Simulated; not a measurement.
One elementary step

Start structure (C3H8BF, closed shell), relaxed at PBE0-D4/def2-TZVP:

| atom | x (Å) | y (Å) | z (Å) |
| --- | --- | --- | --- |
| B1 | -0.6822 | 0.3130 | -0.1361 |
| C2 | 0.7438 | -0.2679 | 0.1423 |
| C3 | 0.8529 | -1.7766 | 0.3117 |
| C4 | -1.0064 | 1.8290 | -0.3417 |
| H5 | -1.4811 | 1.9814 | -1.3172 |
| F6 | -1.7121 | -0.5383 | -0.2064 |
| H7 | 1.3977 | 0.0839 | -0.6687 |
| H8 | 1.1360 | 0.2552 | 1.0265 |
| H9 | 1.8815 | -2.0905 | 0.5031 |
| H10 | 0.5065 | -2.3014 | -0.5814 |
| H11 | 0.2386 | -2.1271 | 1.1441 |
| H12 | -0.1338 | 2.4801 | -0.2769 |
| H13 | -1.7411 | 2.1590 | 0.4010 |

The step: C₃H₈BF ([CH3][CH2][B]([CH3])[F]) → CH₂BF ([CH2][B][F]) + C₂H₆ (CC); bonds formed: C2–H5; bonds broken: B1–C2, C4–H5. Computed with an electronic-structure code (basis: def2-TZVPP and def2-QZVPP); correlated methods freeze the cores. Extrapolation: Hartree–Fock as exp(−7.88 √X), correlation as X^−2.97. Energies below are by CCSD(T) at an estimated basis limit (MP2 extrapolated from triple and quadruple zeta, plus CCSD(T) − MP2 in triple zeta).

Question: What are the electronic barrier and the energy of the step, from the start structure to the end structure? (An estimate is asked for; the value comes from the calculation.)

Answer: The calculation gives: Barrier 3.279 eV; step energy 2.441 eV (uphill); reverse barrier, their difference, 0.838 eV. Barrier and step energy count from the start structure, the reverse barrier from the end structure.

The saddle point: One imaginary mode of 1041i cm⁻¹.
```csv
pair,start (Å),saddle (Å),end (Å)
C2–H5,3.48,1.39,1.09
B1–C2,1.56,1.77,3.23
C4–H5,1.10,1.78,3.19
```

Zero-point energy (harmonic, PBE0-D4): ZPE is 2.946 eV at the start and 2.850 eV at the saddle, so the barrier goes from 3.279 to 3.183 eV.

No T1 diagnostic of these runs exceeds 0.012.

Labels in which every atom is bracketed show which atoms are joined, not bond orders.

For scale, one of the runs: CCSD(T)/def2-TZVPP, 267 basis functions, launched by `dft run in.yaml --threads 8 --pin off --events-out ev --progress --plain --max-ram 19148MiB`. Hardware: 8 CPU threads of an Intel Xeon Platinum 8488C, shared host. Wall time 98 s; peak host memory 7.2 GiB.
